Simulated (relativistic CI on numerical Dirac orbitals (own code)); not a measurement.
# Level scheme of Bh LXXXII

These numbers are calculated, not measured: Dirac-Coulomb-Breit CI, orbitals from a KLI potential per configuration, a model potential for QED, unscaled Slater integrals (own radial code, finite nucleus).

Configuration list (outside the closed core [Ne]): 3s²3p⁶3d⁸, 3s²3p⁵3d⁹, 3s²3p⁴3d¹⁰, 3s3p⁶3d⁹, 3p⁶3d¹⁰, 3s3p⁵3d¹⁰, 3s²3p⁶3d⁷4s, 3s²3p⁶3d⁷4p, 3s²3p⁴3d⁹4s, 3s²3p⁶3d⁷4d, 3s²3p⁵3d⁸4s, 3s²3p⁶3d⁷4f, 3s²3p⁴3d⁹4p, 3s²3p⁶3d⁶4s², 3s²3p⁵3d⁸4p, 3s²3p⁴3d⁹4d. Levels of other configurations are missing.

| No. | Configuration | Term | J | E (eV) | % | Next component (%) | Landé g |
| --- | --- | --- | --- | --- | --- | --- | --- |
| 41 | 3s²3p⁴3d¹⁰ | ¹D | 2 | 4167.58 | 65 | 31 ³P | 1.126 |
| 42 | 3d⁷(4F)4s | ⁵F | 4 | 4187.29 | 72 | 11 ¹G | 1.251 |
| 43 | 3d⁷(4F)4s | ³F | 3 | 4191.51 | 45 | 33 ⁵F | 1.047 |
| 44 | 3d⁷(4F)4s | ⁵F | 5 | 4195.27 | 41 | 27 ³H | 1.189 |
| 45 | 3d⁷(4F)4s | ³F | 4 | 4199.83 | 40 | 37 ³H | 1.014 |
| 46 | 3d⁷(4P)4s | ⁵P | 2 | 4206.53 | 34 | 23 ³D | 1.281 |
| 47 | 3d⁷(2D)4s | ³D | 1 | 4206.67 | 27 | 26 ³P | 1.131 |
| 48 | 3d⁷(2H)4s | ³H | 6 | 4207.76 | 100 |  | 1.140 |
| 49 | 3d⁷(4P)4s | ⁵P | 3 | 4208.37 | 52 | 26 ³D | 1.437 |
| 50 | 3d⁷(2H)4s | ¹H | 5 | 4211.72 | 60 | 39 ³H | 0.987 |
| 51 | 3d⁷(4P)4s | ³P | 1 | 4211.93 | 48 | 21 ⁵P | 1.458 |
| 52 | 3d⁷(2P)4s | ³P | 0 | 4214.39 | 100 |  |  |
| 53 | 3d⁷(4P)4s | ³P | 2 | 4214.62 | 44 | 19 ¹D | 1.230 |
| 54 | 3d⁷(2F)4s | ³F | 4 | 4224.15 | 65 | 17 ³G | 1.152 |
| 55 | 3d⁷(2F)4s | ³F | 3 | 4225.69 | 49 | 27 ³G | 0.961 |
| 56 | 3d⁷(2F)4s | ¹F | 3 | 4230.75 | 42 | 29 ³D | 1.143 |
| 57 | 3d⁷(2F)4s | ³F | 2 | 4231.63 | 57 | 19 ¹D | 0.863 |
| 58 | 3d⁷(2D)4s | ³D | 1 | 4262.29 | 88 | 5 ¹P | 0.513 |
| 59 | 3d⁷(2D)4s | ³D | 2 | 4263.82 | 53 | 36 ¹D | 1.097 |
| 60 | 3d⁷(4F)4p | ⁵G° | 4 | 4372.19 | 34 | 23 ³G° | 1.076 |
| 61 | 3d⁷(4F)4p | ⁵F° | 3 | 4372.32 | 30 | 24 ⁵D° | 1.205 |
| 62 | 3d⁷(2H)4p | ³I° | 5 | 4380.03 | 28 | 26 ³G° | 1.053 |
| 63 | 3d⁷(4F)4p | ⁵D° | 4 | 4382.69 | 24 | 24 ³F° | 1.143 |
| 64 | 3d⁷(2D)4p | ³F° | 2 | 4389.61 | 30 | 19 ⁵G° | 0.983 |
| 65 | 3d⁷(2D)4p | ³D° | 1 | 4389.73 | 38 | 29 ⁵D° | 0.975 |
| 66 | 3d⁷(4P)4p | ⁵P° | 2 | 4391.21 | 20 | 20 ³D° | 1.412 |
| 67 | 3d⁷(2H)4p | ³I° | 6 | 4391.66 | 39 | 33 ¹I° | 1.028 |
| 68 | 3d⁷(2P)4p | ³P° | 0 | 4392.25 | 43 | 40 ⁵D° |  |
| 69 | 3d⁷(2H)4p | ³G° | 5 | 4395.92 | 60 | 20 ³H° | 1.102 |
| 70 | 3d⁷(4P)4p | ³D° | 3 | 4397.69 | 32 | 19 ³F° | 1.227 |
| 71 | 3d⁷(2P)4p | ³D° | 1 | 4398.75 | 35 | 18 ⁵P° | 1.280 |
| 72 | 3d⁷(2F)4p | ³G° | 4 | 4407.63 | 30 | 28 ¹G° | 0.998 |
| 73 | 3d⁷(2F)4p | ³F° | 3 | 4409.02 | 33 | 28 ³G° | 1.023 |
| 74 | 3d⁷(2F)4p | ³G° | 3 | 4415.33 | 29 | 28 ¹F° | 1.023 |
| 75 | 3d⁷(2F)4p | ³F° | 2 | 4416.57 | 25 | 24 ³D° | 1.085 |
| 76 | 3d⁷(2D)4p | ³F° | 2 | 4444.75 | 67 | 20 ¹D° | 0.770 |
| 77 | 3d⁷(2D)4p | ³D° | 1 | 4450.92 | 46 | 31 ¹P° | 0.850 |
| 78 | 3s3p⁵3d¹⁰ | ³P° | 2 | 4559.03 | 100 |  | 1.468 |
| 79 | 3d⁷(4F)4s | ⁵F | 3 | 4587.01 | 48 | 25 ³D | 1.213 |
| 80 | 3d⁷(4F)4s | ⁵F | 2 | 4588.24 | 55 | 14 ³F | 0.988 |
| 81 | 3d⁷(4F)4s | ³F | 2 | 4596.40 | 37 | 32 ⁵P | 1.248 |
| 82 | 3d⁷(2P)4s | ³P | 1 | 4596.55 | 40 | 32 ⁵F | 1.171 |
| 83 | 3d⁷(2G)4s | ³G | 5 | 4598.92 | 38 | 30 ³H | 1.087 |
| 84 | 3d⁷(2H)4s | ³H | 4 | 4599.43 | 46 | 34 ³G | 0.938 |
| 85 | 3d⁷(2G)4s | ¹G | 4 | 4603.85 | 38 | 35 ³F | 1.082 |
| 86 | 3d⁷(2G)4s | ³G | 3 | 4604.79 | 48 | 29 ³F | 0.886 |
| 87 | 3d⁷(4P)4s | ³P | 1 | 4604.89 | 41 | 28 ⁵P | 1.562 |
| 88 | 3d⁷(4P)4s | ³P | 0 | 4608.01 | 100 |  |  |
| 89 | 3s3p⁵3d¹⁰ | ¹P° | 1 | 4617.71 | 65 | 35 ³P° | 1.150 |
| 90 | 3d⁷(2D)4s | ³D | 3 | 4645.92 | 62 | 14 ⁵P | 1.285 |
| 91 | 3d⁷(2D)4s | ¹D | 2 | 4649.24 | 37 | 24 ³D | 1.013 |
| 92 | 3p⁵3d⁸(3F)<4G°>4s | ⁵G° | 6 | 4753.07 | 70 | 13 ³H° | 1.270 |
| 93 | 3d⁷(2G)4p | ³G° | 5 | 4758.15 | 34 | 25 ⁵F° | 1.224 |
| 94 | 3d⁷(4F)4p | ³D° | 3 | 4763.43 | 30 | 17 ¹F° | 1.170 |
| 95 | 3d⁷(4F)4p | ³F° | 4 | 4765.41 | 35 | 14 ⁵D° | 1.187 |
| 96 | 3p⁵3d⁸(3F)<4G°>4s | ³G° | 5 | 4767.05 | 68 | 16 ⁵G° | 1.154 |
| 97 | 3d⁷(4F)4p | ⁵G° | 6 | 4769.98 | 42 | 34 ³H° | 1.227 |
| 98 | 3d⁷(4F)4p | ⁵G° | 3 | 4771.22 | 42 | 27 ³F° | 0.979 |
| 99 | 3d⁷(4F)4p | ³D° | 2 | 4771.94 | 26 | 25 ⁵F° | 1.044 |
| 100 | 3d⁷(2D)4p | ³P° | 0 | 4774.03 | 43 | 23 ¹S° |  |
| 101 | 3p⁵3d⁸(1D)<2D°>4s | ³D° | 3 | 4774.38 | 33 | 19 3s²3p⁶3d⁷4p ³D° | 1.256 |
| 102 | 3p⁵3d⁸(1D)<2F°>4s | ³F° | 4 | 4778.05 | 44 | 32 ⁵D° | 1.293 |
| 103 | 3d⁷(4F)4p | ³D° | 1 | 4779.27 | 31 | 28 ⁵D° | 1.050 |
| 104 | 3d⁷(2H)4p | ³I° | 5 | 4781.49 | 40 | 22 ¹H° | 0.954 |
| 105 | 3p⁵3d⁸(1D)<2D°>4s | ¹D° | 2 | 4781.94 | 24 | 19 ³D° | 1.113 |
| 106 | 3d⁷(2P)4p | ³D° | 2 | 4783.42 | 29 | 19 ⁵D° | 1.082 |
| 107 | 3d⁷(2G)4p | ³H° | 4 | 4784.14 | 33 | 31 ³G° | 0.974 |
| 108 | 3d⁷(4P)4p | ⁵D° | 0 | 4785.52 | 44 | 40 ³P° |  |
| 109 | 3p⁵3d⁸(3P)<4D°>4s | ³D° | 3 | 4787.91 | 32 | 29 ¹F° | 1.117 |
| 110 | 3d⁷(2P)4p | ³P° | 2 | 4788.18 | 22 | 18 ¹D° | 1.199 |

Energies count from the lowest computed level; ° marks odd parity. Percentages are summed over parent terms; the parents shown are those of the largest component, closed shells are left out there, and <> holds an intermediate term.

The mean weight of the leading LS term, summed over parents, in these 70 levels is 46 %, and that of the leading jj configuration (from the same eigenvectors) 96 %, so jj coupling describes them better and the LS labels are nominal.

At this charge energies of transitions that change n are usually good to better than 1 %, and those within a shell (Δn = 0) to a few per cent.

LS names give the leading component of a level, which can be under half, so a name can repeat, a term be missing and a line seem to break the LS rules.

Timing: the run behind this took 1.1 s (wall time) on one thread (processor not recorded).
